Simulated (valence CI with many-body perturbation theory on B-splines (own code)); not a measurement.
Cn99+: electric-dipole lines

Level of theory: configuration interaction combined with many-body perturbation theory (CI+MBPT): three valence electrons over a frozen Dirac-Fock core [Ne], radial functions for each j: 11 s, 11 p, 9 d, 7 f, 5 g, 2 h, 1 i, with the one-electron correlation potential Σ1 (screened to all orders), the two-electron term Σ2, the three-electron term Σ3, Breit, model QED; selected single and double excitations, second order for the rest (own B-spline code, finite nucleus).

The last digits are not significant, and no measured levels were compared; by estimate large intervals hold to a few tenths of a per cent, small ones and those within an open d or f shell to about a per cent. The start configuration was taken from a lighter ion of the sequence.

Lines 201 to 242 of 242 in falling wavelength, among levels below 584.50 Ry, chosen from the strongest by gf and those to the six lowest levels. Wavelengths and rates use the calculated energies. Electric multipoles are in the length gauge, E1 and E2 with the static RPA response of the core. Weak lines are less certain than strong ones. Lines between different terms over intervals too small for the method are left out, as are lines whose strength nearly cancels. The highest levels of a list are the least certain.

Levels are named by their leading jj configuration (3d3/2^4 stands for four electrons in 3d with j = 3/2), which in mixed levels can hold well under half, so a name can repeat and another be missing. Letters in brackets count levels of one name in rising energy.

```tsv
λ vac (nm)	Upper	Lower	A (s⁻¹)	S (a.u.)
0.3111	(3s 3p3/2 3d5/2) J=7/2 [b]	(3s 3p1/2 3p3/2) J=5/2	7.46e+11	8.86e-05
0.3108	(3p1/2 3p3/2 3d3/2) J=5/2 [a]	(3s^2 3p3/2) J=3/2	2.80e+10	2.49e-06
0.3106	(3s 3p3/2 3d5/2) J=3/2 [a]	(3s 3p1/2 3p3/2) J=3/2 [a]	3.35e+11	1.98e-05
0.3103	(3s 3p3/2 3d5/2) J=5/2 [b]	(3s 3p1/2 3p3/2) J=3/2 [b]	5.31e+11	4.70e-05
0.3087	(3s 3p3/2 3d5/2) J=3/2 [b]	(3s 3p1/2 3p3/2) J=5/2	4.78e+11	2.77e-05
0.3085	(3s 3p3/2 3d5/2) J=5/2 [b]	(3s 3p1/2 3p3/2) J=5/2	1.78e+11	1.55e-05
0.3082	(3p1/2 3d3/2^2) J=5/2	(3s 3p1/2 3p3/2) J=3/2 [b]	1.00e+11	8.70e-06
0.3066	(3p1/2^2 3d3/2) J=3/2	(3s^2 3p1/2) J=1/2	6.55e+10	3.72e-06
0.3063	(3p1/2 3d3/2^2) J=5/2	(3s 3p1/2 3p3/2) J=5/2	2.48e+10	2.11e-06
0.3062	(3s 3p3/2 3d5/2) J=3/2 [b]	(3s 3p1/2 3p3/2) J=3/2 [a]	1.22e+10	6.92e-07
0.3060	(3s 3p3/2 3d5/2) J=5/2 [b]	(3s 3p1/2 3p3/2) J=3/2 [a]	1.21e+11	1.03e-05
0.3058	(3s 3d3/2^2) J=3/2	(3s^2 3p3/2) J=3/2	1.73e+10	9.78e-07
0.3054	(3p1/2 3p3/2 3d3/2) J=5/2 [b]	(3s^2 3p3/2) J=3/2	1.37e+11	1.16e-05
0.3049	(3p1/2 3p3/2 3d3/2) J=1/2 [b]	(3s^2 3p3/2) J=3/2	3.64e+10	1.02e-06
0.3039	(3p1/2 3d3/2^2) J=5/2	(3s 3p1/2 3p3/2) J=3/2 [a]	1.74e+10	1.45e-06
0.3027	(3p1/2 3p3/2 3d3/2) J=3/2 [b]	(3s^2 3p3/2) J=3/2	3.54e+10	1.94e-06
0.3021	(3p1/2 3d3/2^2) J=1/2	(3s 3p1/2 3p3/2) J=3/2 [b]	1.80e+10	4.91e-07
0.3018	(3p1/2 3d3/2^2) J=3/2	(3s 3p1/2 3p3/2) J=3/2 [b]	7.83e+10	4.25e-06
0.3008	(3s 3d3/2^2) J=5/2	(3s^2 3p3/2) J=3/2	3.78e+10	3.05e-06
0.3000	(3p1/2 3d3/2^2) J=3/2	(3s 3p1/2 3p3/2) J=5/2	1.86e+09	9.93e-08
0.2977	(3p1/2 3d3/2^2) J=3/2	(3s 3p1/2 3p3/2) J=3/2 [a]	2.66e+09	1.39e-07
0.2707	(3p1/2 3p3/2 3d5/2) J=5/2 [a]	(3s^2 3p3/2) J=3/2	1.58e+09	9.27e-08
0.2686	(3p1/2 3d3/2 3d5/2) J=7/2	(3s 3p1/2 3p3/2) J=5/2	1.28e+10	9.76e-07
0.2684	(3p1/2 3p3/2 3d5/2) J=1/2	(3s^2 3p3/2) J=3/2	7.27e+09	1.39e-07
0.2683	(3s 3d3/2 3d5/2) J=5/2 [a]	(3s^2 3p3/2) J=3/2	1.72e+09	9.85e-08
0.2665	(3p1/2 3d3/2 3d5/2) J=5/2	(3s 3p1/2 3p3/2) J=3/2 [a]	8.89e+09	4.98e-07
0.2655	(3s 3d3/2 3d5/2) J=5/2 [b]	(3s^2 3p3/2) J=3/2	9.94e+09	5.51e-07
0.2647	(3s 3d3/2 3d5/2) J=3/2 [b]	(3s^2 3p3/2) J=3/2	8.62e+09	3.15e-07
0.2639	(3s 3d3/2 3d5/2) J=1/2	(3s^2 3p3/2) J=3/2	3.54e+10	6.41e-07
0.1946	(3p1/2 3p3/2^2) J=3/2	(3s 3p1/2^2) J=1/2	4.38e+09	6.37e-08
0.1939	(3s 3p3/2 3d3/2) J=3/2 [a]	(3s 3p1/2^2) J=1/2	1.06e+10	1.52e-07
0.1936	(3p1/2 3p3/2^2) J=1/2	(3s 3p1/2^2) J=1/2	5.13e+10	3.68e-07
0.1934	(3s 3p3/2^2) J=1/2	(3s^2 3p1/2) J=1/2	5.61e+10	4.01e-07
0.1931	(3s 3p3/2^2) J=3/2	(3s^2 3p1/2) J=1/2	1.96e+10	2.79e-07
0.1920	(3s 3p3/2 3d3/2) J=3/2 [b]	(3s 3p1/2^2) J=1/2	5.90e+09	8.24e-08
0.1772	(3s 3p3/2 3d5/2) J=1/2	(3s 3p1/2^2) J=1/2	1.26e+10	6.90e-08
0.1767	(3s 3p3/2 3d5/2) J=3/2 [b]	(3s 3p1/2^2) J=1/2	8.00e+09	8.70e-08
0.1621	(3p1/2 3p3/2 3d5/2) J=1/2	(3s^2 3p1/2) J=1/2	1.18e+10	4.98e-08
0.1619	(3p1/2 3p3/2 3d5/2) J=3/2 [b]	(3s^2 3p1/2) J=1/2	1.66e+10	1.39e-07
0.1618	(3s 3d3/2 3d5/2) J=3/2 [a]	(3s^2 3p1/2) J=1/2	9.42e+09	7.88e-08
0.1608	(3s 3d3/2 3d5/2) J=3/2 [b]	(3s^2 3p1/2) J=1/2	8.16e+10	6.69e-07
0.1605	(3s 3d3/2 3d5/2) J=1/2	(3s^2 3p1/2) J=1/2	9.02e+10	3.68e-07
```

Timing: the calculation behind this needed 1.9 min of wall time on one thread of Arm Neoverse V1. The host was shared, so the time is rough.
